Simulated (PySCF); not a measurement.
## Heteronuclear NMR

Mapped SMILES: `[O:1]=[C:2]([F:3])[c:4]1[cH:5][cH:6][c:7]([Br:8])[cH:9][cH:10]1`. Each H is labelled by its parent atom.

PySCF 2.14.0 with density-fitted response routines calculation with PBE0-D3(BJ)/def2-SVP geometry, GIAO PBE0/pcSseg-1 shieldings and couplings computed with B3LYP/pcJ-1 (pcSseg-1 on Br) (spin–dipole term only in couplings to heteroatoms); single conformer, one averaged value for each set of equivalent atoms, in vacuum, non-relativistic.

Task: Predict the ¹⁹F NMR data.

Result: 
```tsv
atoms	environment	σ (ppm)	δ (ppm)
F3	fluorine bonded to C	163.7	6.5
```

Shieldings were converted by a linear fit to measured shifts: ¹⁹F (scatter 6.9 ppm rms, 7.7 ppm with the 5 outliers that the fit left out vs CFCl3, solution or neat liquid, with a term for F on sp3 carbon). A few per cent of atoms miss by over 2 rms, more outside the fitted compound classes. Couplings are scaled by factors fitted to measured values: ³J(H,H) × 0.91 (rms 0.4 Hz, 0.5 with 2 outliers), ¹J(C,F) × 0.77 (rms 7.3 Hz), ²J(C,F) × 1.09 (rms 1.9 Hz, 5.0 with 1 outliers), ³J(C,F) × 1.48 (rms 1.3 Hz); all others are unscaled and can be 10–30 % off.

Couplings (the largest are listed; each averaged over equivalent pairs): ¹J(C2,F3) = -313.8 Hz, ²J(F3,C4) = 70.4 Hz, ²J(O1,F3) = 61.3 Hz, ³J(F3,C5) = 6.2 Hz.

On a 300 MHz spectrometer ¹⁹F resonates near 282.3 MHz, so 1 ppm is 282.3 Hz.

Task: Where does ¹⁷O resonate?

Result: 
```
atoms      environment  σ (ppm)  δ (ppm)
   O1  carbonyl oxygen    -91.9    346.1
```

Shieldings were converted by a linear fit to measured shifts: ¹⁷O (scatter 13.4 ppm rms, 14.2 ppm with the 1 outlier that the fit left out vs liquid water, solution or neat liquid). Occasional misses reach two or three times the rms, and more in compound classes unlike the fitted ones. Couplings are scaled by factors fitted to measured values: ³J(H,H) × 0.91 (rms 0.4 Hz, 0.5 with 2 outliers), ¹J(C,F) × 0.77 (rms 7.3 Hz), ²J(C,F) × 1.09 (rms 1.9 Hz, 5.0 with 1 outliers), ³J(C,F) × 1.48 (rms 1.3 Hz); all others are unscaled and can be 10–30 % off.

Couplings (the largest are listed; each averaged over equivalent pairs; quadrupolar broadening usually hides them): ²J(O1,F3) = 61.3 Hz.

On a 400 MHz spectrometer ¹⁷O resonates near 54.2 MHz, so 1 ppm is 54.2 Hz.

Relativistic effects, spin–orbit coupling among them, are left out; they matter for Br and for the light atoms bonded to it.

Cost: of two timed runs behind this (inputs of 14 atoms), the shorter took 38 s of wall time and the longer 98 s, on one thread (processor not recorded). Of these: PBE0/pcSseg-1 NMR shielding, 38 s.
